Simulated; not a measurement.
Problem. Sg II, 105 electrons, occupied as [Rn] 5f14 6d3 7s2. Method: Dirac Kohn-Sham, PBE, spin-unpolarised, spherical densities, finite nucleus; open shells fill j = l - 1/2 first; Fermi nuclear charge, rms radius 5.97 fm (estimated from 0.836 A^(1/3) + 0.57 fm); computed with a radial shooting solver on a logarithmic mesh with Libxc functionals. Some entries of the table are withheld. Estimate them.

| orbital | occ. | eigenvalue (eV) | r(max) (bohr) |
|---|---|---|---|
| 1s1/2 | 2 | -165124.4 | 0.006081 |
| 2s1/2 | 2 | -32679.61 | 0.03845 |
| 2p1/2 | 2 | -31748.78 | 0.02596 |
| 2p3/2 | 4 | -23778.09 | 0.03692 |
| 3s1/2 | 2 | -8616.490 | 0.1098 |
| 3p1/2 | 2 | (1) | 0.1004 |
| 3p3/2 | 4 | (2) | 0.1218 |
| 3d3/2 | 4 | -5570.185 | 0.09254 |
| 3d5/2 | 6 | -5223.333 | 0.09793 |
| 4s1/2 | 2 | -2381.936 | 0.2432 |
| 4p1/2 | 2 | -2168.776 | 0.2377 |
| 4p3/2 | 4 | -1639.021 | 0.2774 |
| 4d3/2 | 4 | -1305.286 | (3) |
| 4d5/2 | 6 | -1214.984 | (4) |
| 4f5/2 | 6 | -775.6250 | 0.2262 |
| 4f7/2 | 8 | -749.7139 | 0.2307 |
| 5s1/2 | 2 | -583.1561 | 0.4890 |
| 5p1/2 | 2 | -491.3409 | 0.4958 |
| 5p3/2 | 4 | -346.9959 | 0.5727 |
| 5d3/2 | 4 | (5) | (6) |
| 5d5/2 | 6 | (7) | (8) |
| 6s1/2 | 2 | -98.2172 | 1.001 |
| 6p1/2 | 2 | -68.4680 | 1.067 |
| 6p3/2 | 4 | -43.3777 | 1.277 |
| 5f5/2 | 6 | -39.6719 | 0.6977 |
| 5f7/2 | 8 | -35.9739 | 0.7123 |
| 7s1/2 | 2 | -13.9303 | 2.464 |
| 6d3/2 | 3 | (9) | 1.655 |
| 6d5/2 | 0 | (10) | 1.765 |

Solution. 
(1) 3p1/2 eigenvalue (eV): -8171.062
(2) 3p3/2 eigenvalue (eV): -6268.436
(3) 4d3/2 r(max) (bohr): 0.2636
(4) 4d5/2 r(max) (bohr): 0.2741
(5) 5d3/2 eigenvalue (eV): -212.9982
(6) 5d3/2 r(max) (bohr): 0.5985
(7) 5d5/2 eigenvalue (eV): -192.0238
(8) 5d5/2 r(max) (bohr): 0.6214
(9) 6d3/2 eigenvalue (eV): -12.3941
(10) 6d5/2 eigenvalue (eV): -10.8389

The calculation behind this took 0.16 s (wall time) on one thread (processor not recorded).
